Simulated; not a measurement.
Ionisation ladder of francium, from Fr XXIII to Fr XLIV. Each ion is in the ground configuration listed by NIST, and IE = E(next ion) - E(this ion). Method: Dirac Kohn-Sham, PBE, spin-unpolarised, spherical densities, finite nucleus; open shells fill j = l - 1/2 first; Fermi nuclear charge, rms radius 5.6951 fm; computed with a radial shooting solver on a logarithmic mesh with Libxc functionals.

species              configuration  E (hartree)  IE, Delta-SCF (eV)  -e(HOMO) (eV)   HOMO  <r> HOMO (bohr)  IE, NIST (eV)    kind  error (eV)
Fr XXIII    [Kr] 4d10 4f14 5s2 5p3  -24133.8746              599.80         585.22  5p3/2            0.776            620  theory       -20.2
Fr XXIV     [Kr] 4d10 4f14 5s2 5p2  -24111.8322              677.96         662.15  5p1/2            0.715            690  theory       -12.0
Fr XXV      [Kr] 4d10 4f14 5s2 5p1  -24086.9175              709.79         693.83  5p1/2            0.710            720  theory       -10.2
Fr XXVI         [Kr] 4d10 4f14 5s2  -24060.8330              799.09         782.56  5s1/2            0.686            810  theory       -10.9
Fr XXVII        [Kr] 4d10 4f14 5s1  -24031.4670              832.36         815.67  5s1/2            0.681            850  theory       -17.6
Fr XXVIII           [Kr] 4d10 4f14  -24000.8783              960.17         932.43  4f7/2            0.380            910  theory       +50.2
Fr XXIX             [Kr] 4d10 4f13  -23965.5928              1016.4         988.11  4f7/2            0.375            980  theory       +36.4
Fr XXX              [Kr] 4d10 4f12  -23928.2399              1073.8         1044.9  4f7/2            0.370           1040  theory       +33.8
Fr XXXI             [Kr] 4d10 4f11  -23888.7777              1132.3         1102.9  4f7/2            0.366           1110  theory       +22.3
Fr XXXII            [Kr] 4d10 4f10  -23847.1649              1192.0         1162.0  4f7/2            0.361           1180  theory       +12.0
Fr XXXIII            [Kr] 4d10 4f9  -23803.3608              1252.7         1222.2  4f7/2            0.357           1250  theory        +2.7
Fr XXXIV             [Kr] 4d10 4f8  -23757.3249              1314.5         1283.4  4f7/2            0.353           1320  theory        -5.5
Fr XXXV              [Kr] 4d10 4f7  -23709.0174              1377.4         1345.8  4f7/2            0.349           1380  theory        -2.6
Fr XXXVI             [Kr] 4d10 4f6  -23658.3990              1451.9         1419.5  4f5/2            0.342           1460  theory        -8.1
Fr XXXVII            [Kr] 4d10 4f5  -23605.0409              1517.5         1484.5  4f5/2            0.338           1530  theory       -12.5
Fr XXXVIII           [Kr] 4d10 4f4  -23549.2738              1584.1         1550.6  4f5/2            0.334           1600  theory       -15.9
Fr XXXIX             [Kr] 4d10 4f3  -23491.0590              1651.8         1617.8  4f5/2            0.331           1670  theory       -18.2
Fr XL                [Kr] 4d10 4f2  -23430.3583              1720.4         1685.9  4f5/2            0.327           1740  theory       -19.6
Fr XLI               [Kr] 4d10 4f1  -23367.1337              1790.1         1755.1  4f5/2            0.324           1810  theory       -19.9
Fr XLII                  [Kr] 4d10  -23301.3477              2120.6         2088.1  4d5/2            0.349           2119  theory        +1.6
Fr XLIII                  [Kr] 4d9  -23223.4173              2186.0         2153.2  4d5/2            0.347           2182  theory        +4.0
Fr XLIV                   [Kr] 4d8  -23143.0833              2252.0         2218.9  4d5/2            0.345           2247  theory        +5.0

Reference values: NIST Atomic Spectra Database (exp. = measured, semi-emp. = semi-empirical, theory = theoretical value adopted there). The ionisation energy per charge of the ion left behind rises most, in proportion, at Fr XLII ([Kr] 4d10), from 43.662 to 50.490 eV. Spin polarisation and multiplet splitting are left out, so open shells lie too high by an amount that depends on their filling.

Beside tabulated values, note that spin-unpolarised runs miss the spin-polarisation part of the exchange energy of open shells.

Run times: 23 timed runs behind this took 0.1 to 0.15 s of wall time each (median 0.12 s), on one thread (processor not recorded).
